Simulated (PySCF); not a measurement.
What moves σ(S)?

GIAO PBE0/pcSseg-1 on GFN2-xTB geometries (PySCF, gas phase, non-relativistic):

```tsv
SMILES	Hirshfeld charge (e) of S	σ(S) (ppm)
C#CC(=C=S)[SiH2]C1CCC1	-0.017	280.4
C#CC(=C=S)[SiH2]O	-0.006	264.5
C#CC(=C=S)[SiH2]COC	0.004	253.6
C#CC(=C=S)[SiH2]C=O	0.008	263.4
C#CC(=C=S)[SiH2]C(Cl)(Cl)Cl	0.028	201.7
C#CC(=C=S)[SiH2]CC	-0.016	278.8
C#CC(=C=S)[SiH2]Cl	0.012	233.2
C#CC(=C=S)[SiH2]N(C)C	-0.005	266.5
C#CC([SiH3])=C=S	-0.006	264.1
C#CC(=C=S)[SiH2]C1CC1	-0.008	261.1
C#CC(=C=S)[SiH2]N	-0.012	253.5
```

(1) Fit σ(S) as a line in the Hirshfeld charge of S. How well does it hold?

(2) A further member, `C#CC(=C=S)[SiH2]C#CC`, has x = -0.010. What does the line predict, and what does the calculation give?

Results:

(1) σ = 254.0 − 1465.1 x, with x in e; correlation -0.89, rms deviation 9.5 ppm, largest 21.1 ppm at `C#CC(=C=S)[SiH2]C=O`. A charge says how many electrons sit at the atom, not how easily they circulate, so such a line holds only within like compounds.

(2) The line gives 268.7 ppm; the calculation 262.5 ppm, a difference of -6.2 ppm, within the usual scatter of the fit.

Time and hardware: 12 timed runs behind this (PBE0/pcSseg-1 NMR shielding; inputs of 10 to 20 atoms) took 27 to 99 s of wall time each (median 50 s), on one thread of Arm Neoverse N1 or Arm Neoverse V1. The hosts were shared, so the times are rough.
